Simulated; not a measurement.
Relaxation of C2H4Ge2 (drawn as [GeH2]1[C]2=[C]1[GeH2]2). Method: B3LYP (VWN5)/def2-TZVP, restricted as run.

Input:
```yaml
crystal:
  periodic: [false, false, false]
  atoms:
    - { symbol: C, position_ang: [-0.01, 0.1208, -0.6154] }
    - { symbol: Ge, position_ang: [-1.7193, -0.0948, 0.0777] }
    - { symbol: C, position_ang: [0.0146, -0.1201, 0.732] }
    - { symbol: Ge, position_ang: [1.728, 0.0916, 0.0616] }
    - { symbol: H, position_ang: [-2.638, 1.1157, 0.3744] }
    - { symbol: H, position_ang: [-2.4151, -1.438, -0.3351] }
    - { symbol: H, position_ang: [2.4521, 1.4631, 0.0544] }
    - { symbol: H, position_ang: [2.5876, -1.1382, -0.3498] }
basis:
  gaussian: { orbitals: def2-TZVP }
hamiltonian:
  xc: b3lyp5
magnetization:
  spin_polarized: false
relax:
  f_tol: 0.004
  max_steps: 150
  escape_saddle: false
```

Output:

```
[...]
integrals: 0.12 GiB planned
1314 factors; their error is unknown
mean field: 1.11 GiB planned
mean field evaluation 1: about -115153.4758 eV, gradient 7.2e1 eV
mean field evaluation 2: about -115100.5963 eV, gradient 1.4e2 eV
mean field evaluation 4: about -115164.6580 eV, gradient 1.2e1 eV
mean field evaluation 8: about -115164.8569 eV, gradient 1.5e-1 eV
mean field evaluation 16: about -115165.2837 eV, gradient 5.4e-4 eV
mean field -115165.28365816 eV, -4232.2461126045 hartree, gradient 2.3e-5 eV, S^2 0.000000; 0 other end points of the search recorded, 0 dependent functions left out
the calculation of the forces begins
reference -115165.28392515 eV, -4232.2461224162 hartree; 40, 40 occupied and 142, 142 virtual orbitals, 1314 factors
relax step   1: F+E_penalty+E_count = -115165.28365816 eV  Δ(F+E_penalty+E_count) = +0.000e0 eV  max|allowed force component| = 2.273e0 eV/Å  Δτ_max = 0.0000 Å  (30 SCF iters, accepted)
these checks for a lower state are left out or cut short: starts, cluster_reference, orbital_swaps, neighbouring_geometries, increment
integrals: 0.12 GiB planned
1314 factors; their error is unknown
mean field: 1.10 GiB planned
mean field -115165.44764178 eV, -4232.2521388912 hartree, gradient 2.2e-5 eV, S^2 0.000000; 0 other end points of the search recorded, 0 dependent functions left out
the calculation of the forces begins
reference -115165.44790984 eV, -4232.2521487421 hartree; 40, 40 occupied and 142, 142 virtual orbitals, 1314 factors
relax step   2: F+E_penalty+E_count = -115165.44764178 eV  Δ(F+E_penalty+E_count) = -1.640e-1 eV  max|allowed force component| = 9.899e-1 eV/Å  Δτ_max = 0.1279 Å  (32 SCF iters, accepted)
these checks for a lower state are left out or cut short: starts, cluster_reference, orbital_swaps, neighbouring_geometries, increment
integrals: 0.12 GiB planned
1314 factors; their error is unknown
mean field: 1.10 GiB planned
mean field evaluation 32: about -115165.4770 eV, gradient 2.7e-5 eV
mean field -115165.47699340 eV, -4232.2532175436 hartree, gradient 2.7e-5 eV, S^2 0.000000; 0 other end points of the search recorded, 0 dependent functions left out
the calculation of the forces begins
reference -115165.47726235 eV, -4232.2532274272 hartree; 40, 40 occupied and 142, 142 virtual orbitals, 1314 factors
relax step   3: F+E_penalty+E_count = -115165.47699340 eV  Δ(F+E_penalty+E_count) = -2.935e-2 eV  max|allowed force component| = 3.646e-1 eV/Å  Δτ_max = 0.0616 Å  (32 SCF iters, accepted)
these checks for a lower state are left out or cut short: starts, cluster_reference, orbital_swaps, neighbouring_geometries, increment
integrals: 0.12 GiB planned
1314 factors; their error is unknown
mean field: 1.10 GiB planned
mean field -115165.48029836 eV, -4232.2533389983 hartree, gradient 2.1e-5 eV, S^2 0.000000; 0 other end points of the search recorded, 0 dependent functions left out
the calculation of the forces begins
reference -115165.48056745 eV, -4232.2533488872 hartree; 40, 40 occupied and 142, 142 virtual orbitals, 1314 factors
relax step   4: F+E_penalty+E_count = -115165.48029836 eV  Δ(F+E_penalty+E_count) = -3.305e-3 eV  max|allowed force component| = 3.127e-3 eV/Å  Δτ_max = 0.0196 Å  (33 SCF iters, accepted)
integrals: 0.12 GiB planned
1314 factors; their error is unknown
mean field: 1.10 GiB planned
mean field -115165.48029836 eV, -4232.2533389983 hartree, gradient 5.8e-5 eV, S^2 0.000000; 1 other end points of the search recorded, 0 dependent functions left out
the calculation of the forces begins
reference -115165.48056745 eV, -4232.2533488872 hartree; 40, 40 occupied and 142, 142 virtual orbitals, 1314 factors
Total energy: -115165.48056745 eV, -4232.2533488872 hartree
Atom 0 at    -0.027058     0.143260    -0.667740 Å, force     0.001116     0.002457     0.002575 eV/Å
Atom 1 at    -1.782541    -0.114889     0.047616 Å, force    -0.002824    -0.002336    -0.000418 eV/Å
Atom 2 at     0.026629    -0.135309     0.668585 Å, force    -0.001148    -0.000657     0.000751 eV/Å
Atom 3 at     1.782649     0.114463    -0.047492 Å, force     0.002772    -0.001155    -0.002835 eV/Å
Atom 4 at    -2.654835     1.106218     0.336830 Å, force    -0.000424    -0.001727     0.000382 eV/Å
Atom 5 at    -2.499974    -1.441728    -0.198976 Å, force    -0.001507     0.002780    -0.000815 eV/Å
Atom 6 at     2.505474     1.437904     0.201219 Å, force     0.000502    -0.002489    -0.002364 eV/Å
Atom 7 at     2.649556    -1.109819    -0.340241 Å, force     0.001513     0.003127     0.002725 eV/Å
Dipole moment:     0.000237    -0.002050     0.000099 e Å
```

Vibrations at the relaxed geometry, end of the output:

```
Total energy: -115165.48057763 eV, -4232.2533492616 hartree
Atom 0 at    -0.027058     0.143260    -0.667740 Å, force     0.001108     0.002562     0.002564 eV/Å
Atom 1 at    -1.782542    -0.114889     0.047616 Å, force    -0.002975    -0.002339    -0.000419 eV/Å
Atom 2 at     0.026629    -0.135309     0.668585 Å, force    -0.001138    -0.000775     0.000763 eV/Å
Atom 3 at     1.782649     0.114463    -0.047492 Å, force     0.002918    -0.001151    -0.002840 eV/Å
Atom 4 at    -2.654835     1.106218     0.336830 Å, force    -0.000423    -0.001658     0.000368 eV/Å
Atom 5 at    -2.499974    -1.441728    -0.198976 Å, force    -0.001494     0.002713    -0.000799 eV/Å
Atom 6 at     2.505474     1.437904     0.201219 Å, force     0.000494    -0.002411    -0.002376 eV/Å
Atom 7 at     2.649556    -1.109819    -0.340241 Å, force     0.001510     0.003058     0.002739 eV/Å
Dipole moment:     0.000237    -0.002050     0.000098 e Å
Vibrations: -50.87 267.86 293.81 413.71 515.01 519.00 519.34 553.20 581.19 809.12 870.63 929.60 930.83 1302.34 2157.68 2162.77 2172.30 2172.80 cm⁻¹, zero-point energy 1.064477 eV
```

Outcome: the intended bonds are there; probably a shallow saddle point (51i cm⁻¹; another run reaches a lower structure with the same bonds). The multiplicity was held at 1; other spin states were not compared, and one may lie lower. Following the imaginary mode down leads 0.31 kJ/mol lower, to a minimum (same bonds; C2v). Another start of this set ends 323.2 kJ/mol lower than that end ([CH3][Ge]1=[Ge]=[CH]1; Cs). Bonds are judged by distance (1.2 times the sum of covalent radii, 1.32 for bridging hydrogen, 1.5 where pieces are held stiffly; atoms across a flat four-ring of two O, N, S or halogen bridges, and doubly bridged s-block atoms, are not joined).
